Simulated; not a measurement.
Values are calculated unless marked as measured or tabulated.
Species: Sn+. Configuration: [Kr] 4d10 5s2 5p1. Level of theory: Dirac Kohn-Sham, OLYP, spin-unpolarised, spherical densities, finite nucleus; open shells are shared between the two j in proportion to 2j + 1; Fermi nuclear charge, rms radius 4.6519 fm (a radial shooting solver on a logarithmic mesh with Libxc functionals).

Normalised radial functions P(r) = r R(r) (large component), r in bohr:

| r | 5p1/2 |
|---|---|
| 0.003723 | 0.0041 |
| 0.005006 | 0.0064 |
| 0.006676 | 0.0099 |
| 0.008976 | 0.0155 |
| 0.01197 | 0.0239 |
| 0.0161 | 0.0365 |
| 0.02147 | 0.0538 |
| 0.02886 | 0.0764 |
| 0.0385 | 0.1006 |
| 0.05176 | 0.1200 |
| 0.06903 | 0.1201 |
| 0.09281 | 0.0833 |
| 0.1238 | 0.0026 |
| 0.1664 | -0.1071 |
| 0.222 | -0.1805 |
| 0.2984 | -0.1432 |
| 0.398 | 0.0234 |
| 0.5351 | 0.2279 |
| 0.7138 | 0.2866 |
| 0.9596 | 0.1034 |
| 1.28 | -0.2265 |
| 1.721 | -0.5314 |
| 2.295 | -0.6575 |
| 3.086 | -0.5729 |
| 4.116 | -0.3705 |
| 5.533 | -0.1731 |
| 7.38 | -0.0528 |
| 9.922 | -0.0083 |

5p1/2: eigenvalue -10.352 eV, 3 radial nodes at r = 0.125, 0.385, 1.06 bohr, <r> = 2.86 bohr, 90 % of the charge inside 4.33 bohr.

Time and hardware: the run behind this took 0.17 s on one thread (processor not recorded).
